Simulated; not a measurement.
Trial structure: H2N (charge +1), multiplicity 3.

```xyz
3

N     -0.0013     0.4041     0.0111
H     -0.8406    -0.2187    -0.0004
H      0.8418    -0.1853    -0.0107
```
Charge +1, spin multiplicity 3.

Calculation: Hartree-Fock/cc-pVDZ, unrestricted.

After 6 energy evaluations the energy has fallen by 15.2 kcal/mol and the intended bonds are there. The end point (C2v): minimum.

Final geometry:
```xyz
3

N     -0.0032     0.1745     0.0048
H     -0.9938    -0.1057     0.0037
H      0.9969    -0.0687    -0.0085
```

No other multiplicity that converged ends lower. At the end point <S²> = 2.02. Bonds are judged by distance (1.2 times the sum of covalent radii, 1.32 for bridging hydrogen, 1.5 where pieces are held stiffly; atoms across a flat four-ring of two O, N, S or halogen bridges, and doubly bridged s-block atoms, are not joined).
